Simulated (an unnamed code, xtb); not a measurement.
**Two structures of CBr3F**

We compare a, a singlet given by its coordinates, with b, `FC(Br)(Br)Br`, a singlet. Both are isolated molecules in the gas phase, relaxed with B3LYP-D3(BJ)/def2-SVP.

a (Å):

```yaml
atoms:
  - { symbol: C, position_ang: [0.2882, -0.4009, -0.1103] }
  - { symbol: Br, position_ang: [-1.2683, -0.9592, -0.9991] }
  - { symbol: Br, position_ang: [0.9146, -1.5887, 1.2016] }
  - { symbol: Br, position_ang: [0.8058, 1.3802, -0.1142] }
  - { symbol: F, position_ang: [0.7094, 3.2439, 0.5146] }
```

Close contacts (Å): C1–Br2 1.88, C1–Br3 1.88, C1–Br4 1.85, Br4–F5 1.97.

b (Å):

```yaml
atoms:
  - { symbol: C, position_ang: [-0.3726, -1.5803, -1.3805] }
  - { symbol: Br, position_ang: [-0.3058, -0.3407, -2.8924] }
  - { symbol: Br, position_ang: [-1.9503, -2.7295, -1.5090] }
  - { symbol: Br, position_ang: [-0.3809, -0.5957, 0.3098] }
  - { symbol: F, position_ang: [0.7126, -2.3480, -1.4162] }
```

Quicker runs give these differences E(b) − E(a): GFN2-xTB −2.356 eV; HF/STO-3G −7.859 eV (at GFN2-xTB geometries); r2SCAN-D4/def2-SVP −3.023 eV (at GFN2-xTB geometries).

Estimate E(b) − E(a) at the level CCSD(T)/def2-SVP + ΔMP2/def2-TZVPP.

Calculated at CCSD(T)/def2-SVP + ΔMP2/def2-TZVPP: E(b) − E(a) = −2.948 eV, so structure b lies lower.

The same difference at several levels:

```json
{"level": "GFN2-xTB", "geometry": "GFN2-xTB", "E(b) − E(a) (eV)": "−2.356", "departure from the last row (eV)": "+0.592", "job, with rough time for the two": "optimisation"}
{"level": "HF/STO-3G", "geometry": "GFN2-xTB", "E(b) − E(a) (eV)": "−7.859", "departure from the last row (eV)": "−4.911", "job, with rough time for the two": "single point, 2.6 s"}
{"level": "r2SCAN-D4/def2-SVP", "geometry": "GFN2-xTB", "E(b) − E(a) (eV)": "−3.023", "departure from the last row (eV)": "−0.075", "job, with rough time for the two": "single point, 9.6 s"}
{"level": "B3LYP-D3(BJ)/def2-SVP", "geometry": "B3LYP-D3(BJ)/def2-SVP", "E(b) − E(a) (eV)": "−3.086", "departure from the last row (eV)": "−0.138", "job, with rough time for the two": "optimisation, 91 s"}
{"level": "HF/def2-SVP", "geometry": "B3LYP-D3(BJ)/def2-SVP", "E(b) − E(a) (eV)": "−4.325", "departure from the last row (eV)": "−1.377", "job, with rough time for the two": "part of the CCSD(T) run"}
{"level": "MP2/def2-SVP", "geometry": "B3LYP-D3(BJ)/def2-SVP", "E(b) − E(a) (eV)": "−3.533", "departure from the last row (eV)": "−0.585", "job, with rough time for the two": "part of the CCSD(T) run"}
{"level": "CCSD(T)/def2-SVP", "geometry": "B3LYP-D3(BJ)/def2-SVP", "E(b) − E(a) (eV)": "−3.420", "departure from the last row (eV)": "−0.472", "job, with rough time for the two": "single point"}
{"level": "CCSD(T)/def2-SVP + ΔMP2/def2-TZVPP", "geometry": "B3LYP-D3(BJ)/def2-SVP", "E(b) − E(a) (eV)": "−2.948", "departure from the last row (eV)": "", "job, with rough time for the two": "single point, 2.3 min"}
```

None of the levels shown reverses the order. The largest departure from CCSD(T)/def2-SVP + ΔMP2/def2-TZVPP is that of HF/STO-3G, 4.911 eV. The last row adds to CCSD(T) the change of the MP2 difference between the two basis sets, here +0.472 eV, a large step that makes the value less sure.

With harmonic frequencies from B3LYP-D3(BJ)/def2-SVP (ideal gas, rigid rotor, one conformer each, 200 K, 1 atm): the zero-point term adds +0.055 eV; ΔH is −2.906 and ΔG −2.848 eV.

The T1 diagnostic of structure a is large, so the coupled-cluster value is less sure. The correlated steps freeze 29 core orbitals; the filled d shell of Br is correlated, in a basis made for valence electrons. Programs: unnamed code, xtb 6.7.1; the last row on 2 threads of Arm Neoverse N1 on a shared host.

Wall times with 5 atoms in the input: unnamed code (12 runs), 0.85 s to 2.9 min each. They ran on 2 threads of Arm Neoverse N1. The machines were shared with other jobs. The unnamed code was a development build.
